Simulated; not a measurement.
An input meant for MnN octafluoroporphyrin (C₂₀H₄F₈MnN₅) (charge 0, singlet).

```yaml
crystal:
  periodic: [false, false, false]
  atoms:
    - {symbol: F, position_ang: [-1.777460, 2.900726, -0.059908]}
    - {symbol: C, position_ang: [-0.905892, 2.795274, -0.048338]}
    - {symbol: C, position_ang: [-0.099650, 2.559126, -0.042789]}
    - {symbol: F, position_ang: [0.318540, 3.264340, -0.062932]}
    - {symbol: C, position_ang: [0.309239, 2.093530, -0.029093]}
    - {symbol: C, position_ang: [1.139740, 2.007347, -0.023191]}
    - {symbol: C, position_ang: [1.785905, 0.984194, -0.029748]}
    - {symbol: N, position_ang: [1.172106, 0.237866, -0.020001]}
    - {symbol: C, position_ang: [2.091577, -0.361938, -0.028505]}
    - {symbol: C, position_ang: [2.005399, -1.140729, -0.024793]}
    - {symbol: C, position_ang: [1.146280, -1.787075, -0.027591]}
    - {symbol: N, position_ang: [0.275567, -1.173101, -0.019168]}
    - {symbol: C, position_ang: [-0.363887, -1.793776, -0.027630]}
    - {symbol: C, position_ang: [-1.142400, -1.719893, -0.020949]}
    - {symbol: C, position_ang: [-1.533431, -0.983495, -0.027179]}
    - {symbol: N, position_ang: [-1.370560, -0.276692, -0.018590]}
    - {symbol: C, position_ang: [-1.795456, 0.362745, -0.022541]}
    - {symbol: C, position_ang: [-2.008504, 1.141417, -0.022890]}
    - {symbol: C, position_ang: [-0.985192, 1.787873, -0.026810]}
    - {symbol: N, position_ang: [-0.278669, 1.173787, -0.022559]}
    - {symbol: C, position_ang: [-2.560135, -0.114268, -0.047114]}
    - {symbol: F, position_ang: [-3.809605, 0.274766, -0.068842]}
    - {symbol: C, position_ang: [-2.796420, -0.904183, -0.047731]}
    - {symbol: F, position_ang: [-3.385319, -1.521807, -0.070150]}
    - {symbol: C, position_ang: [0.113123, -2.984867, -0.041663]}
    - {symbol: F, position_ang: [-0.275752, -3.263681, -0.060792]}
    - {symbol: C, position_ang: [1.053739, -2.395274, -0.048503]}
    - {symbol: F, position_ang: [1.520826, -2.900053, -0.070765]}
    - {symbol: C, position_ang: [2.983685, 0.115062, -0.050568]}
    - {symbol: F, position_ang: [3.262654, -0.319791, -0.073133]}
    - {symbol: C, position_ang: [2.793297, 1.055677, -0.044083]}
    - {symbol: F, position_ang: [2.899015, 1.776213, -0.064310]}
    - {symbol: H, position_ang: [1.503997, 2.269730, -0.028311]}
    - {symbol: H, position_ang: [2.268069, -1.755811, -0.025517]}
    - {symbol: H, position_ang: [-1.506675, -2.269038, -0.025273]}
    - {symbol: H, position_ang: [-2.270733, 1.756617, -0.023355]}
    - {symbol: Mn, position_ang: [-0.001193, 0.000408, 0.214235]}
    - {symbol: N, position_ang: [-0.000682, 0.000686, 1.109824]}
basis:
  gaussian: {orbitals: def2-SVP, fitting: {mean_field: def2-universal-jkfit}, final_grid: {core_spheres: 5, valence_spheres: 4, degree: 11}}
hamiltonian: {xc: {name: rPW86-PBE}, dispersion: d3bj}
output: {forces: true}
```

```sh
$ dft run in.yaml --threads 2 --pin off --events-out ev --progress --plain --max-ram 20480MiB --backend cuda --devices 0, --max-vram 18GiB
```

Output, abridged:

```
Functional definition: rPW86-PBE
2837 factors; integrals over basis functions are off by at most 7.5e-2 eV
mean field evaluation 1: about -79570.6861 eV, gradient 4.9e2 eV
mean field evaluation 2: about -70925.9647 eV, gradient 1.9e3 eV
mean field evaluation 4: about -77384.3610 eV, gradient 1.1e3 eV
mean field evaluation 8: about -80013.5021 eV, gradient 1.3e1 eV
mean field evaluation 16: about -80016.5228 eV, gradient 5.8e0 eV
mean field evaluation 32: about -80012.2505 eV, gradient 2.6e1 eV
mean field evaluation 64: about -80014.5879 eV, gradient 1.1e1 eV
mean field evaluation 96: about -80016.5641 eV, gradient 4.4e0 eV
mean field -80016.60690733 eV, -2940.5560666400 hartree, gradient 1.6e-5 eV, S^2 0.000000; 6 other end points of the search recorded, 0 dependent functions left out
reference -80016.60712195 eV, -2940.5560745273 hartree; 128, 128 occupied and 385, 385 virtual orbitals, 2837 factors
Total energy: -80019.35980703 eV, -2940.6572338383 hartree
Atom 0 at    -1.777460     2.900726    -0.059908 Å, force  -117.675332    52.419893    -3.332389 eV/Å
Atom 1 at    -0.905892     2.795274    -0.048338 Å, force   -43.340413    50.256425     1.463730 eV/Å
Atom 2 at    -0.099650     2.559126    -0.042789 Å, force  -229.942238   193.404594    -3.465428 eV/Å
Atom 3 at     0.318540     3.264340    -0.062932 Å, force    88.729015   185.086160    -5.954249 eV/Å
Atom 4 at     0.309239     2.093530    -0.029093 Å, force   183.140182  -324.332508     6.307527 eV/Å
Atom 5 at     1.139740     2.007347    -0.023191 Å, force   -34.782492  -139.830574     5.042878 eV/Å
Atom 6 at     1.785905     0.984194    -0.029748 Å, force   -33.373327    38.441556     2.729696 eV/Å
Atom 7 at     1.172106     0.237866    -0.020001 Å, force     6.316509   -19.572813   -18.958978 eV/Å
Atom 8 at     2.091577    -0.361938    -0.028505 Å, force   -38.953837   125.547247     1.924480 eV/Å
Atom 9 at     2.005399    -1.140729    -0.024793 Å, force   -19.401097  -122.935786     2.034507 eV/Å
Atom 10 at     1.146280    -1.787075    -0.027591 Å, force    52.791363   430.327219    14.693477 eV/Å
Atom 11 at     0.275567    -1.173101    -0.019168 Å, force    52.668482    17.059278   -18.701129 eV/Å
Atom 12 at    -0.363887    -1.793776    -0.027630 Å, force    98.326425   -52.872778     2.590275 eV/Å
Atom 13 at    -1.142400    -1.719893    -0.020949 Å, force   -93.545744   -67.182812     0.704569 eV/Å
Atom 14 at    -1.533431    -0.983495    -0.027179 Å, force  -102.029988  -145.769042    -4.473015 eV/Å
Atom 15 at    -1.370560    -0.276692    -0.018590 Å, force   144.640590    82.671798    -2.897920 eV/Å
Atom 16 at    -1.795456     0.362745    -0.022541 Å, force    -0.362648    73.133414     1.576992 eV/Å
Atom 17 at    -2.008504     1.141417    -0.022890 Å, force   -27.577136    97.662604     0.134546 eV/Å
Atom 18 at    -0.985192     1.787873    -0.026810 Å, force   -49.776643   -22.964527     0.391114 eV/Å
Atom 19 at    -0.278669     1.173787    -0.022559 Å, force    28.893892    -9.128460   -17.458534 eV/Å
Atom 20 at    -2.560135    -0.114268    -0.047114 Å, force   -59.034856    87.391885    -2.377021 eV/Å
Atom 21 at    -3.809605     0.274766    -0.068842 Å, force   -19.473173    15.470773    -0.466015 eV/Å
Atom 22 at    -2.796420    -0.904183    -0.047731 Å, force    30.716765   -62.893097     2.290954 eV/Å
Atom 23 at    -3.385319    -1.521807    -0.070150 Å, force   -82.133161   -89.889072    -2.936480 eV/Å
Atom 24 at     0.113123    -2.984867    -0.041663 Å, force   997.731521   747.793710    51.721775 eV/Å
Atom 25 at    -0.275752    -3.263681    -0.060792 Å, force -1043.529748  -792.168677   -52.336169 eV/Å
Atom 26 at     1.053739    -2.395274    -0.048503 Å, force  -247.856349  -188.017436    -5.858636 eV/Å
Atom 27 at     1.520826    -2.900053    -0.070765 Å, force   259.107829  -287.376708   -11.932500 eV/Å
Atom 28 at     2.983685     0.115062    -0.050568 Å, force  -496.959665   798.636244    42.170860 eV/Å
Atom 29 at     3.262654    -0.319791    -0.073133 Å, force   620.597087  -855.299468   -46.672795 eV/Å
Atom 30 at     2.793297     1.055677    -0.044083 Å, force    -9.899874  -182.621537     7.527882 eV/Å
Atom 31 at     2.899015     1.776213    -0.064310 Å, force    70.927787   283.404804    -8.630310 eV/Å
Atom 32 at     1.503997     2.269730    -0.028311 Å, force   175.108981   133.474578    -3.120755 eV/Å
Atom 33 at     2.268069    -1.755811    -0.025517 Å, force    34.492843   -43.494178     0.011218 eV/Å
Atom 34 at    -1.506675    -2.269038    -0.025273 Å, force   -35.380495   -50.203603    -0.316354 eV/Å
Atom 35 at    -2.270733     1.756617    -0.023355 Å, force   -29.968150    43.938701     0.377079 eV/Å
Atom 36 at    -0.001193     0.000408     0.214235 Å, force   -25.779328     1.818690  -163.755440 eV/Å
Atom 37 at    -0.000682     0.000686     1.109824 Å, force    -3.413579    -1.386498   229.950556 eV/Å
Dipole moment:     0.724625    -0.338762    -0.383204 e Å
```

Q: Something in this input is off. What?

A: The geometry is squeezed to about two thirds of its size. Self-consistency was reached. The result belongs to that input, not to the species as meant. The restricted singlet is unstable towards broken spin symmetry at other levels; at RKS rPW86-PBE-D3(BJ)/def2-SVP this wasn't settled.

Time and hardware: the calculation behind this (38 atoms in its input) took 16 s (wall time) on one NVIDIA H100 GPU, with 2 threads of AMD EPYC 7R13. The host and GPU were shared, and the program was a development build.
